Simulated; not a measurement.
# Molecular dynamics of C3H8OSSi

The input (input.yaml):

```yaml
crystal:
  periodic: [false, false, false]
  atoms:
    - { symbol: C, position_ang: [0.349505, -2.576803, 0.363125] }
    - { symbol: C, position_ang: [0.245033, -1.493978, 1.155362] }
    - { symbol: O, position_ang: [0.418624, -0.12622, 0.84825] }
    - { symbol: C, position_ang: [0.75287, 0.086743, -0.586746] }
    - { symbol: S, position_ang: [1.011897, 1.869364, -0.872087] }
    - { symbol: Si, position_ang: [-0.958886, 2.539556, -0.357198] }
    - { symbol: H, position_ang: [0.601552, -2.529508, -0.69769] }
    - { symbol: H, position_ang: [0.177779, -3.570082, 0.784312] }
    - { symbol: H, position_ang: [-0.010229, -1.590768, 2.225282] }
    - { symbol: H, position_ang: [1.694605, -0.443985, -0.847146] }
    - { symbol: H, position_ang: [-0.061053, -0.334302, -1.221101] }
    - { symbol: H, position_ang: [-1.195833, 2.535995, 1.069728] }
    - { symbol: H, position_ang: [-1.079536, 3.894617, -0.841983] }
    - { symbol: H, position_ang: [-1.959229, 1.70997, -0.993407] }
basis:
  gaussian: { orbitals: STO-3G }
hamiltonian:
  xc: b3lyp
md:
  timestep: 1.0
  n_steps: 235
  ensemble: nve_milne
  temperature: 300.0
  initial_velocities: maxwell_boltzmann
  seed: 195933
scf:
  lower_state_search: "off"
```

Run as:

```bash
$ dft run input.yaml --threads 1 --pin off --max-ram 2048MiB --backend cpu --events-out ev --progress --plain --runs-dir out
```

It starts from a relaxed structure.

Output, in part (one step line in 8, the closing report, with atoms numbered from 0):

```
md step     0: t =     0.00 fs  T =   300.0 K  F+E_penalty+E_count = -23722.74110426 eV  E_kin = 0.465336 eV  conserved = -23722.27576826 eV  (14 SCF iters)
md step     8: t =     8.00 fs  T =   108.7 K  F+E_penalty+E_count = -23722.44447985 eV  E_kin = 0.168543 eV  conserved = -23722.27593653 eV  (22 SCF iters)
md step    16: t =    16.00 fs  T =   129.9 K  F+E_penalty+E_count = -23722.47730862 eV  E_kin = 0.201499 eV  conserved = -23722.27580930 eV  (21 SCF iters)
md step    24: t =    24.00 fs  T =   175.7 K  F+E_penalty+E_count = -23722.54808593 eV  E_kin = 0.272474 eV  conserved = -23722.27561210 eV  (21 SCF iters)
md step    32: t =    32.00 fs  T =   155.7 K  F+E_penalty+E_count = -23722.51694141 eV  E_kin = 0.241462 eV  conserved = -23722.27547949 eV  (21 SCF iters)
md step    40: t =    40.00 fs  T =   107.6 K  F+E_penalty+E_count = -23722.44219330 eV  E_kin = 0.166848 eV  conserved = -23722.27534547 eV  (21 SCF iters)
md step    48: t =    48.00 fs  T =   182.5 K  F+E_penalty+E_count = -23722.55880150 eV  E_kin = 0.283134 eV  conserved = -23722.27566758 eV  (21 SCF iters)
md step    56: t =    56.00 fs  T =   165.9 K  F+E_penalty+E_count = -23722.53297132 eV  E_kin = 0.257351 eV  conserved = -23722.27562079 eV  (22 SCF iters)
md step    64: t =    64.00 fs  T =   151.5 K  F+E_penalty+E_count = -23722.51034040 eV  E_kin = 0.234941 eV  conserved = -23722.27539989 eV  (21 SCF iters)
md step    72: t =    72.00 fs  T =    90.7 K  F+E_penalty+E_count = -23722.41632460 eV  E_kin = 0.140686 eV  conserved = -23722.27563895 eV  (21 SCF iters)
md step    80: t =    80.00 fs  T =   175.7 K  F+E_penalty+E_count = -23722.54802360 eV  E_kin = 0.272516 eV  conserved = -23722.27550802 eV  (21 SCF iters)
md step    88: t =    88.00 fs  T =   170.8 K  F+E_penalty+E_count = -23722.54074322 eV  E_kin = 0.264964 eV  conserved = -23722.27577921 eV  (21 SCF iters)
md step    96: t =    96.00 fs  T =   139.8 K  F+E_penalty+E_count = -23722.49280577 eV  E_kin = 0.216826 eV  conserved = -23722.27597974 eV  (21 SCF iters)
md step   104: t =   104.00 fs  T =   129.3 K  F+E_penalty+E_count = -23722.47628101 eV  E_kin = 0.200570 eV  conserved = -23722.27571055 eV  (21 SCF iters)
md step   112: t =   112.00 fs  T =   151.8 K  F+E_penalty+E_count = -23722.51130648 eV  E_kin = 0.235458 eV  conserved = -23722.27584876 eV  (21 SCF iters)
md step   120: t =   120.00 fs  T =   161.9 K  F+E_penalty+E_count = -23722.52669903 eV  E_kin = 0.251167 eV  conserved = -23722.27553185 eV  (21 SCF iters)
md step   128: t =   128.00 fs  T =   100.5 K  F+E_penalty+E_count = -23722.43151663 eV  E_kin = 0.155892 eV  conserved = -23722.27562418 eV  (21 SCF iters)
md step   136: t =   136.00 fs  T =   166.1 K  F+E_penalty+E_count = -23722.53343646 eV  E_kin = 0.257662 eV  conserved = -23722.27577482 eV  (21 SCF iters)
md step   144: t =   144.00 fs  T =   209.7 K  F+E_penalty+E_count = -23722.60096620 eV  E_kin = 0.325265 eV  conserved = -23722.27570106 eV  (21 SCF iters)
md step   152: t =   152.00 fs  T =   131.7 K  F+E_penalty+E_count = -23722.47975392 eV  E_kin = 0.204221 eV  conserved = -23722.27553257 eV  (21 SCF iters)
md step   160: t =   160.00 fs  T =    98.2 K  F+E_penalty+E_count = -23722.42786367 eV  E_kin = 0.152390 eV  conserved = -23722.27547345 eV  (21 SCF iters)
md step   168: t =   168.00 fs  T =   157.6 K  F+E_penalty+E_count = -23722.51988343 eV  E_kin = 0.244438 eV  conserved = -23722.27544558 eV  (22 SCF iters)
md step   176: t =   176.00 fs  T =   162.3 K  F+E_penalty+E_count = -23722.52737697 eV  E_kin = 0.251761 eV  conserved = -23722.27561550 eV  (21 SCF iters)
md step   184: t =   184.00 fs  T =   132.7 K  F+E_penalty+E_count = -23722.48165265 eV  E_kin = 0.205877 eV  conserved = -23722.27577608 eV  (21 SCF iters)
md step   192: t =   192.00 fs  T =   169.1 K  F+E_penalty+E_count = -23722.53779711 eV  E_kin = 0.262234 eV  conserved = -23722.27556335 eV  (21 SCF iters)
md step   200: t =   200.00 fs  T =   179.4 K  F+E_penalty+E_count = -23722.55386327 eV  E_kin = 0.278198 eV  conserved = -23722.27566519 eV  (21 SCF iters)
md step   208: t =   208.00 fs  T =   114.3 K  F+E_penalty+E_count = -23722.45285543 eV  E_kin = 0.177259 eV  conserved = -23722.27559687 eV  (21 SCF iters)
md step   216: t =   216.00 fs  T =   108.3 K  F+E_penalty+E_count = -23722.44358266 eV  E_kin = 0.168057 eV  conserved = -23722.27552574 eV  (20 SCF iters)
md step   224: t =   224.00 fs  T =   184.0 K  F+E_penalty+E_count = -23722.56113794 eV  E_kin = 0.285385 eV  conserved = -23722.27575262 eV  (21 SCF iters)
md step   232: t =   232.00 fs  T =   170.6 K  F+E_penalty+E_count = -23722.54019705 eV  E_kin = 0.264636 eV  conserved = -23722.27556093 eV  (22 SCF iters)
md step   235: t =   235.00 fs  T =   210.4 K  F+E_penalty+E_count = -23722.60203035 eV  E_kin = 0.326326 eV  conserved = -23722.27570477 eV  (21 SCF iters)
Total energy: -23722.60225798 eV, -871.7895532233 hartree
Atom 0 at     0.315555    -2.594336     0.392005 Å, force    -0.054923     0.837648    -0.217149 eV/Å
Atom 1 at     0.191359    -1.463234     1.141928 Å, force     0.156694    -0.957545    -0.512007 eV/Å
Atom 2 at     0.429016    -0.111809     0.816497 Å, force     0.211315     0.115535    -0.895660 eV/Å
Atom 3 at     0.832954     0.100026    -0.635797 Å, force    -0.560570    -0.318492     0.955942 eV/Å
Atom 4 at     0.993946     1.894571    -0.869380 Å, force     1.076009    -0.246373    -0.626594 eV/Å
Atom 5 at    -0.942631     2.491854    -0.333505 Å, force    -0.762195     0.747940     1.467088 eV/Å
Atom 6 at     0.574733    -2.533464    -0.682034 Å, force     0.012470    -0.171514     0.553443 eV/Å
Atom 7 at     0.120012    -3.601468     0.797167 Å, force    -0.013557     0.499042    -0.005785 eV/Å
Atom 8 at    -0.124963    -1.491305     2.193852 Å, force    -0.006761    -0.192086     0.270853 eV/Å
Atom 9 at     1.815477    -0.385942    -0.839031 Å, force    -0.175875     0.032690    -0.015789 eV/Å
Atom 10 at     0.045443    -0.359643    -1.285902 Å, force     0.274497     0.053351     0.051668 eV/Å
Atom 11 at    -1.018767     2.703570     1.129639 Å, force    -0.031999    -0.000484    -0.794178 eV/Å
Atom 12 at    -1.211345     3.741104    -1.004935 Å, force     0.061613     0.076567     0.033034 eV/Å
Atom 13 at    -1.989570     1.581994    -0.672554 Å, force    -0.186717    -0.476280    -0.264868 eV/Å
Dipole moment:    -0.108141    -0.010500    -0.177540 e Å
```

All steps were run. The conserved energy stayed within 0.15 meV per atom of its start (net change 0.0045 meV per atom), so the integration is sound. Over the second half the temperature averaged 0.50 of the 300 K drawn at the start: a run that starts near a minimum puts about half its kinetic energy into the potential. A run of 0.23 ps of so small a system gives no equilibrium averages. Limits of this set-up: minimal basis.

The same pairs are bonded in the first frame and the last. Pairs count as bonded within 1.25 times the sum of covalent radii (0.12 Å more for H–H).

Last frame:

```xyz
14
Properties=species:S:1:pos:R:3
C 0.316 -2.594 0.392
C 0.191 -1.463 1.142
O 0.429 -0.112 0.817
C 0.833 0.100 -0.636
S 0.994 1.895 -0.869
Si -0.943 2.492 -0.334
H 0.575 -2.534 -0.682
H 0.120 -3.602 0.797
H -0.125 -1.491 2.194
H 1.815 -0.386 -0.839
H 0.045 -0.360 -1.286
H -1.019 2.704 1.130
H -1.211 3.741 -1.005
H -1.990 1.582 -0.673
```

Time of the run: 18 min on 1 thread of Arm Neoverse N1 (shared host), peak memory 0.11 GiB.
